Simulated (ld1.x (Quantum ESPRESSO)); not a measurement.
## Scattering properties, ultrasoft potential for curium (Cm)

Cm, ultrasoft, made with ld1.x (Quantum ESPRESSO) 7.5 (PBE, scalar-relativistic). Core [Xe] 4f14 5d10 5f7, reference 6s2 6p6 6d1.5 7s1.5 7p0. Waves: 6s (bound): rcut 1.95, rcutus 2.10 bohr; 7s (bound): rcut 1.95, rcutus 2.10 bohr; 6p (bound): rcut 2.20, rcutus 2.60 bohr; 7p (bound, empty): rcut 2.20, rcutus 2.60 bohr; 6d (bound): rcut 2.45, rcutus 3.10 bohr; 6d channel at 0.25 Ry: rcut 2.45, rcutus 3.10 bohr. Local part: all-electron potential smoothed inside 1.70 bohr (lloc = -2). Core correction: a·sin(br)/r model core inside 1.00 bohr. Augmentation charge: built from norm-conserving waves at rcut, not smoothed further.

The phase is arctan(r·u′/u) with u = r·R(r), unwrapped; energies in Ry, scanned from -6 to 5 Ry. A pole is an energy at which the radial function vanishes at the test radius. The pseudo phase is shifted by a multiple of π to meet the all-electron one at the reference energy, and phase errors are pseudo minus all-electron; the curves can meet again beyond the range given. Levels narrower than the energy grid can be missing from the lists of poles.

```
channel  radius (bohr)  reference energy (Ry)  poles, all-electron       poles, pseudo  unbroken range about the reference energy with phases within 0.05 rad  phase error 1 Ry above the reference energy (rad)
      s           3.33                  -0.32          -4.08, 1.26         -4.18, 2.39                                       not even at the reference energy                                             +0.237
      p           3.33                  -0.08          -1.80, 2.74  -1.89, -0.70, 4.89                                       not even at the reference energy                                             +1.264
      d           3.33                  -0.13           0.48, 5.00          0.40, 4.34                                       not even at the reference energy                                             -0.021
```

A Bessel basis up to 400 Ry misses an occupied level by 0.73 Ry, so cutoffs and ghosts were not judged. The potential misses its own reference levels by up to 1.5 eV, so it is not fit for use.

Phases in the s channel:

```tsv
E (Ry)	all-electron	pseudo
-6.00	1.439	1.439
-5.74	1.435	1.435
-5.48	1.431	1.431
-5.22	1.427	1.427
-4.96	1.422	1.421
-4.70	1.416	1.415
-4.44	1.407	1.403
-4.18	1.373	-1.620
-3.92	-1.721	-1.728
-3.66	-1.739	-1.740
-3.40	-1.750	-1.750
-3.14	-1.761	-1.760
-2.88	-1.773	-1.772
-2.62	-1.787	-1.785
-2.36	-1.804	-1.800
-2.10	-1.825	-1.819
-1.84	-1.852	-1.843
-1.58	-1.890	-1.874
-1.32	-1.944	-1.915
-1.06	-2.031	-1.974
-0.80	-2.190	-2.067
-0.54	-2.551	-2.226
-0.28	-3.371	-2.542
-0.02	-4.095	-3.170
0.24	-4.396	-3.854
0.50	-4.537	-4.223
0.76	-4.619	-4.405
1.02	-4.674	-4.510
1.28	-4.715	-4.562
1.54	-4.750	-4.618
1.80	-4.781	-4.654
2.06	-4.812	-4.683
2.32	-4.845	-4.707
2.58	-4.883	-4.728
2.84	-4.933	-4.747
3.10	-5.002	-4.766
3.36	-5.114	-4.785
3.62	-5.331	-4.804
3.88	-5.846	-4.826
4.14	-6.741	-4.851
4.40	-7.268	-4.880
4.66	-7.487	-4.919
4.92	-7.599	-4.973
```

Timing: the calculation behind this took 3 s (wall time) on one thread (processor not recorded).
